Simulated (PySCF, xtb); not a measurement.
B(F)(Cl)(OEt) (C₂H₅BClFO), SMILES CCOB(F)Cl. One conformer was computed; it need not be the lowest.

Harmonic wavenumbers (cm⁻¹) from GFN2-xTB (xtb 6.7.1) at its own minimum, in rising order: 31, 122, 155, 223, 319, 393, 453, 490, 556, 831, 906, 1041, 1093, 1126, 1160, 1249, 1317, 1382, 1401, 1457, 1473, 1487, 2930, 2958, 3047, 3053, 3057.

What does PBE-D3(BJ)/def2-SVP run with PySCF give at its own minimum? (Estimate from the structure and the level; the computed values follow.)

64, 106, 192, 271, 356, 397, 474, 571, 608, 787, 889, 1048, 1087, 1130, 1222, 1280, 1326, 1357, 1408, 1421, 1430, 1483, 2979, 2981, 3039, 3076, 3080. Paired by order, the mean absolute difference is 28 cm⁻¹ and the zero-point energies are 48.2 and 48.7 kcal/mol.
